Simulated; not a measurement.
One start relaxed at several levels (unnamed code in def2-TZVP with def2 ECPs; no orbitals frozen; the program runs unrestricted): ReH5, multiplicity 3.

```xyz
6

Re     0.0193     0.0353    -0.0861
H      0.0063    -0.0059     1.7625
H      1.7844     0.0071    -0.4122
H      0.0128     1.7518    -0.4272
H     -1.7896    -0.0358    -0.3823
H     -0.0332    -1.7525    -0.4547
```
Charge 0, spin multiplicity 3.

CCSD(T) started from a stationary point reached with PBE0/def2-TZVP with def2 ECPs. Bonds are judged by distance (1.2 times the sum of covalent radii, 1.32 for bridging hydrogen, 1.5 where pieces are held stiffly; atoms across a flat four-ring of two O, N, S or halogen bridges, and doubly bridged s-block atoms, are not joined).

The multiplicity alone is fixed; the levels may sit in different spatial states.

```json
[
 {"level": "PBE", "first stationary point": "minimum", "lowering from it (kcal/mol)": "0.0", "final structure": "same bonds, five-coordinate with largest angles of 129° and 129°", "point group": "C4v", "Re–H bonds (Å)": "1.641 to 1.764", "lowest mode (cm⁻¹)": "390", "rough cost (core-s, shared machine)": "100"},
 {"level": "r2SCAN", "first stationary point": "minimum", "lowering from it (kcal/mol)": "0.0", "final structure": "same bonds, five-coordinate with largest angles of 129° and 128°", "point group": "C4v", "Re–H bonds (Å)": "1.632 to 1.765", "lowest mode (cm⁻¹)": "299", "rough cost (core-s, shared machine)": "200"},
 {"level": "B3LYP (VWN5)", "first stationary point": "minimum", "lowering from it (kcal/mol)": "0.0", "final structure": "same bonds, five-coordinate with largest angles of 128° and 128°", "point group": "C4v", "Re–H bonds (Å)": "1.637 to 1.769", "lowest mode (cm⁻¹)": "329", "rough cost (core-s, shared machine)": "100"},
 {"level": "PBE0", "first stationary point": "minimum", "lowering from it (kcal/mol)": "0.0", "final structure": "same bonds, five-coordinate with largest angles of 129° and 129°", "point group": "C4v", "Re–H bonds (Å)": "1.629 to 1.765", "lowest mode (cm⁻¹)": "320", "rough cost (core-s, shared machine)": "100"},
 {"level": "CCSD(T)", "first stationary point": "not tested (no Hessian)", "lowering from it (kcal/mol)": "0.0", "final structure": "same bonds, five-coordinate with largest angles of 129° and 129°", "point group": "C4v", "Re–H bonds (Å)": "1.636 to 1.766", "lowest mode (cm⁻¹)": "-", "rough cost (core-s, shared machine)": "1000 (from a pre-relaxed start)"}
]
```

Spin–orbit coupling is left out, which matters for heavy atoms.
PBE: At this level the state lies 5.05 kcal/mol above the end found at multiplicity 1.
PBE, B3LYP (VWN5): At the end point <S²> = 2.01.
r2SCAN: At this level the state lies 0.87 kcal/mol above the end found at multiplicity 1.
r2SCAN, PBE0: At the end point <S²> = 2.02.
B3LYP (VWN5): At this level the state lies 4.44 kcal/mol above the end found at multiplicity 1.
PBE0: At this level the state lies 2.81 kcal/mol above the end found at multiplicity 1.
CCSD(T): At this level the state lies 1.46 kcal/mol above the end found at multiplicity 1.
CCSD(T): <S²> of the reference determinant is 2.11 against 2.00 for a pure state.
CCSD(T): Frozen orbitals beyond the core potentials: 0.
